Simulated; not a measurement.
Reactions of C$_{2}$H$_{8}$FInOSi, SMILES `CO[SiH2][CH](F)[InH2]`.

Program: an electronic-structure code. Geometries: PBE0-D4/def2-TZVP. ΔE: electronic, gas phase. CCSD(T)/CBS adds triple-zeta CCSD(T) − MP2 to the extrapolated MP2 energy (def2 sets, frozen cores). This one scheme is used for every species. DFT in def2-TZVPP. def2 core potentials past Kr. For In outer-core shells are correlated without core-valence functions, which leaves a few kJ/mol of doubt a bond. One conformer a species, not always the lowest. Close contacts that the SMILES don't draw, and that count in the energies: In···O 2.47 Å in `CO[SiH2][CH](F)[InH2]`.

```tsv
reaction	CCSD(T)/CBS(def2) (kJ/mol)
`CO[SiH2][CH](F)[InH2]` + `CS[SiH3]` → `CO[SiH2]S[SiH3]` + `C[CH](F)[InH2]`	-67
`CO[SiH2][CH](F)[InH2]` + `C[BH][AlH2]` → `CO[SiH2][BH][AlH2]` + `C[CH](F)[InH2]`	?
`CO[SiH2][CH](F)[InH2]` + `[CH3][AlH2]` → `CO[SiH2][AlH2]` + `C[CH](F)[InH2]`	73
`CO[SiH2][CH](F)[InH2]` + CH₃NH₂ → `CN[SiH2]OC` + `F[CH2][InH2]`	?
`CO[SiH2][CH](F)[InH2]` + H–F → `F[CH](F)[InH2]` + `CO[SiH3]`	101
`CO[SiH2][CH](F)[InH2]` → `F[CH2][InH2]` + `CO[SiH]`	213
`CO[SiH2][CH](F)[InH2]` + `O[SiH](O)F` → `CO[SiH2]O[SiH](O)F` + `F[CH2][InH2]`	-99
`CO[SiH2][CH](F)[InH2]` + H–F → `CO[SiH2]F` + `F[CH2][InH2]`	?
`CO[SiH2][CH](F)[InH2]` + `N=C=O` → `O=C=[N][InH2]` + `CO[SiH2]CF`	-73
`CO[SiH2][CH](F)[InH2]` + `CN1[SiH2][SiH2]1` → `[InH2][CH2]N1[SiH2][SiH2]1` + `CO[SiH2]CF`	38
```

Q: Fill in the missing values. (An estimate is asked.)

A: the program gave: `CO[SiH2][CH](F)[InH2]` + `C[BH][AlH2]` → `CO[SiH2][BH][AlH2]` + `C[CH](F)[InH2]`: +75.8 kJ/mol; `CO[SiH2][CH](F)[InH2]` + CH₃NH₂ → `CN[SiH2]OC` + `F[CH2][InH2]`: -33.9 kJ/mol; `CO[SiH2][CH](F)[InH2]` + H–F → `CO[SiH2]F` + `F[CH2][InH2]`: -118.2 kJ/mol.

Largest T1 diagnostic: 0.018, for `N=C=O`.

Wall times of runs on species here (2 to 14 atoms): PBE0-D4/def2-TZVPP single point (23 runs), 0.15 to 5 s each on 2 to 4 threads, plus one NVIDIA H100 GPU for 4 of the runs; PBE0-D4/def2-TZVP vibrational analysis (19 runs), 1.2 s to 3.7 min each on 2 to 4 threads, plus one NVIDIA H100 GPU for 2 of the runs. They ran on various AMD EPYC, Arm Neoverse and Intel Xeon processors (where recorded). Some hosts and some GPUs were shared, so the times are rough. The program was a development build.
